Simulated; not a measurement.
Results of a calculation; reference values are marked as such.
Exchange energies: the exact (Fock) value of the Kohn-Sham orbitals and density-functional approximations, in hartree. Species: Bk74+ [Ar] 3d5; Ra2+ [Rn]; Cd [Kr] 4d10 5s2; Og [Rn] 5f14 6d10 7s2 7p6; Mo [Kr] 4d5 5s1. Level of theory: non-relativistic Kohn-Sham, exchange-only B88, spin-polarised, spherical densities, point nucleus (a radial shooting solver on a logarithmic mesh with Libxc functionals). Every spin shell is full or empty, so the densities are truly spherical. Functionals are evaluated on that one density, not self-consistently.

functional     Bk74+      Ra2+        Cd        Og        Mo
exact       -257.939  -401.072  -148.732  -645.709  -119.752
LDA          -243.16   -386.27   -141.46   -624.91   -113.57
PBE          -256.41   -399.54   -148.16   -643.40   -119.29
PBEsol       -251.09   -393.95   -145.38   -635.58   -116.92
revPBE       -257.08   -399.85   -148.37   -643.78   -119.48
RPBE         -257.25   -399.97   -148.46   -643.94   -119.56
PW86         -257.32   -399.21   -148.55   -642.22   -119.70
WC           -254.95   -398.50   -147.50   -642.10   -118.70
AM05         -244.69   -386.99   -141.97   -625.77   -114.03
SOGGA        -251.01   -393.92   -145.36   -635.54   -116.90
G96          -258.67   -402.78   -149.30   -648.59   -120.20
r2SCAN       -257.50   -400.13   -148.64   -643.77   -119.72
MS2          -256.33   -398.23   -147.93   -641.09   -119.19
Tao-Mo       -255.77   -397.57   -147.61   -640.25   -118.90
TASK         -252.44   -393.92   -145.39   -635.35   -116.99
MVS          -257.62   -401.19   -148.87   -645.56   -119.84

Timing: 5 timed runs behind this took 0.1 to 0.3 s of wall time each (median 0.19 s), on one thread (processor not recorded).
